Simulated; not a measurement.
The same group exchange along the group B, Al, In.

Program: an electronic-structure code. Geometries: PBE0-D4/def2-TZVP. ΔE: electronic, gas phase. CCSD(T)/CBS is the MP2 limit (def2-TZVPP, def2-QZVPP) plus CCSD(T) − MP2 in def2-TZVPP, frozen cores. This one scheme is used for every species. DFT in def2-TZVPP. Elements past krypton have def2 core potentials. For Br, In outer-core shells are correlated without core-valence functions, which leaves a few kJ/mol of doubt a bond. Scalar relativity is left out up to krypton. Each species was taken in one conformer, which may not be the lowest. Close contacts that the SMILES don't draw, and that count in the energies: Br···Al 2.72 Å in `[OH][AlH][CH2]Br`.

```tsv
reaction	PBE-D4 (kJ/mol)	CCSD/CBS(def2) (kJ/mol)
`OBCBr` + `FC[SiH3]` → `FC[SiH2]CBr` + `BO`	16	12
`[OH][AlH][CH2]Br` + `FC[SiH3]` → `FC[SiH2]CBr` + `[OH][AlH2]`	13	9
`[OH][InH][CH2]Br` + `FC[SiH3]` → `FC[SiH2]CBr` + `[OH][InH2]`	-21	-15
```

**Question.** Give the CCSD(T)/CBS values in the same order. (Estimate.)

**Answer.** The program gave: 11, 10, -14 kJ/mol.

Largest T1 diagnostic: 0.017, for `[OH][InH2]`.

Wall times of runs on species here (5 to 11 atoms): PBE-D4/def2-TZVPP single point (8 runs), 0.7 to 4.2 s each; PBE0-D4/def2-TZVP vibrational analysis (6 runs), 13 s to 2.1 min each. They ran on 2 to 4 threads of various AMD EPYC, Arm Neoverse and Intel Xeon processors (where recorded). Some hosts were shared, and the program was a development build.
